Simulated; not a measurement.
Results at the PBE0-D4/def2-TZVP geometry: size of the dipole moment (B3LYP/def2-TZVPP) 2.80 D; HOMO–LUMO gap (ωB97M-V/def2-TZVPP) 10.52 eV; HOMO–LUMO gap (B3LYP/def2-TZVPP) 6.14 eV.

Each molecule was computed in one conformer, which needn't be the lowest.

**Question.** Which molecule gave them?
A. `[BH2][GeH2][CH3]`
B. `NC1N=C1[SiH3]`
C. `[SiH3]CCSS`
D. `C[SiH]1N=C1N`

**Answer.** D. The others give `NC1N=C1[SiH3]`: 1.04, 9.89, 4.99; `[BH2][GeH2][CH3]`: 0.62, 9.84, 5.32; `[SiH3]CCSS`: 2.18, 10.75, 6.03.

B3LYP here is the variant with VWN-RPA as its local correlation; programs differ in this.

Wall time of a run on species here: PBE0-D4/def2-TZVP vibrational analysis, 1.8 min. It ran on 2 threads of Intel Xeon 6975P-C. Shared host; development build.
